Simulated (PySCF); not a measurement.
Computed Raman spectrum (relative Raman activity) of a molecule C3H5NOSi. Geometry: B3LYP-D3(BJ)/def2-SVP. Other conformers were not sampled. These are B3LYP-D3(BJ)/def2-SVP run with PySCF values and carry that method's errors. Frequencies are harmonic and unscaled.

Lines under 2 % of the strongest are left out, and lines within 2 cm⁻¹ are merged.

ν (cm⁻¹): 144 (vw), 176 (vw), 709 (vw), 729 (w), 738 (vw), 859 (vw), 891 (vw), 924 (vw), 1080 (w), 1357 (w), 1580 (m), 1678 (vw), 2282 (vs), 3049 (vs), 3157 (s), 3210 (s), 3873 (m) (against the strongest line: vs over 80 %, s over 45 %, m over 15 %, w over 4 %, vw less)

Question: Which molecule gave these data?
(A) O=C[C@H]1N=C[SiH2]1
(B) [SiH3]c1ncco1
(C) O=C1CN=C[SiH2]1
(D) O[Si@@H]1C=CC=N1

Answer: D, O[Si@@H]1C=CC=N1
